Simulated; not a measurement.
Born–Oppenheimer molecular dynamics of BrH5Sn (7 atoms, charge 0, multiplicity 1). It starts at the highest image of a converged band, a first-order saddle point between two minima.

Level of theory: RKS PBE0/def2-SVP.

* ensemble: NVE (velocity Verlet)
* time step: 0.5 fs
* steps asked: 200
* starting velocities drawn for: 300 K
* seed: 11977

First frame:

```xyz
7
Properties=species:S:1:pos:R:3
Sn -0.173 0.000 -0.131
H -0.048 0.000 1.859
H 1.553 0.000 -0.010
H -0.682 1.485 -0.777
H -0.682 -1.485 -0.777
Br -2.749 0.000 1.357
H -0.970 0.000 1.887
```

What does the run give?

All steps were run.

| Item | Value |
| --- | --- |
| steps done | 200 |
| time covered | 100 fs |
| mean temperature over the second half | 2339 K |
| spread of the potential energy over the second half | 36.8 meV per atom |
| mean potential energy of the second half above the start | -188.3 meV per atom |

The conserved energy stayed within 0.27 meV per atom of its start (net change 0.13 meV per atom), so the integration is sound. The kinetic energy rose, since the run started high on the potential surface and went downhill. It ends in pieces (BrH3Sn + H2), so much of that is their flight and rotation, not heat. A run of 0.1 ps of so small a system gives no equilibrium averages. The orbitals stay closed-shell, which can raise the energy where a bond breaks towards radicals; this wasn't checked here.

What happens to the structure?

Between its relaxed ends the band would form Sn1–Br6, H2–H7 and break Sn1–H2, Br6–H7. These pairs go: Sn1–Br6 2.97 → 2.33 Å, H2–H7 0.92 → 0.82 Å, Sn1–H2 1.99 → 9.89 Å, Br6–H7 1.86 → 9.53 Å. In the last frame they stand as after the step (other bonds may differ from the relaxed reactants and products). It ends as BrH3Sn + H2. Pairs count as bonded within 1.25 times the sum of covalent radii (0.12 Å more for H–H). Another seed would give other details.

How do temperature and energy run in time?


```json
{"time (fs)": "0", "T (K)": "300", "potential energy less start (eV)": "0.000", "conserved less start (meV/atom)": "0.00"}
{"time (fs)": "8", "T (K)": "245", "potential energy less start (eV)": "0.035", "conserved less start (meV/atom)": "-0.01"}
{"time (fs)": "16", "T (K)": "645", "potential energy less start (eV)": "-0.223", "conserved less start (meV/atom)": "0.09"}
{"time (fs)": "24", "T (K)": "1466", "potential energy less start (eV)": "-0.753", "conserved less start (meV/atom)": "0.11"}
{"time (fs)": "32", "T (K)": "2121", "potential energy less start (eV)": "-1.176", "conserved less start (meV/atom)": "0.05"}
{"time (fs)": "40", "T (K)": "2416", "potential energy less start (eV)": "-1.368", "conserved less start (meV/atom)": "-0.04"}
{"time (fs)": "48", "T (K)": "2577", "potential energy less start (eV)": "-1.472", "conserved less start (meV/atom)": "-0.12"}
{"time (fs)": "56", "T (K)": "2589", "potential energy less start (eV)": "-1.480", "conserved less start (meV/atom)": "-0.16"}
{"time (fs)": "64", "T (K)": "2819", "potential energy less start (eV)": "-1.629", "conserved less start (meV/atom)": "-0.11"}
{"time (fs)": "72", "T (K)": "2616", "potential energy less start (eV)": "-1.497", "conserved less start (meV/atom)": "0.03"}
{"time (fs)": "80", "T (K)": "2092", "potential energy less start (eV)": "-1.157", "conserved less start (meV/atom)": "0.14"}
{"time (fs)": "88", "T (K)": "1650", "potential energy less start (eV)": "-0.871", "conserved less start (meV/atom)": "0.23"}
{"time (fs)": "96", "T (K)": "2155", "potential energy less start (eV)": "-1.198", "conserved less start (meV/atom)": "0.10"}
```

Time of the run: 6.7 min on 1 thread of Intel(R) Xeon(R) 6975P-C (Granite Rapids), with other jobs on the host, peak memory 0.23 GiB.
